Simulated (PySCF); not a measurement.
C₄H₁₀N, SMILES CC(C)(C)[NH], multiplicity 2. The structure is a stationary point at PBE-D3(BJ)/def2-SVP. The isomer is the one that the SMILES or the coordinates give; other isomers of the formula were not compared. One conformer was computed; it need not be the lowest.

These are PBE-D3(BJ)/def2-SVP (PySCF) values and carry that method's errors.

Harmonic wavenumbers (cm⁻¹): 198, 216, 262, 262, 325, 335, 403, 437, 448, 738, 894, 898, 911, 916, 964, 984, 1104, 1160, 1185, 1296, 1311, 1331, 1350, 1390, 1402, 1402, 1416, 1421, 1439, 2962, 2964, 2975, 3053, 3056, 3067, 3067, 3072, 3073, 3257. Rotational constants (GHz): 4.783, 4.721, 4.437; symmetry number 1.

**Question.** Work out the zero-point energy and the ideal-gas rigid-rotor harmonic-oscillator thermochemistry at 298.15 K and 1 atm.

**Answer.** ZPE = ½ Σ hcν = ½ × 56942 cm⁻¹ = 81.40 kcal/mol. H − E(el) = 86.40 kcal/mol. Entropy in cal/(mol K): translation 38.74, rotation 25.58, vibration 13.94, spin 1.38, total 79.63. G − E(el) = 62.66 kcal/mol. Cp = 27.98 cal/(mol K).
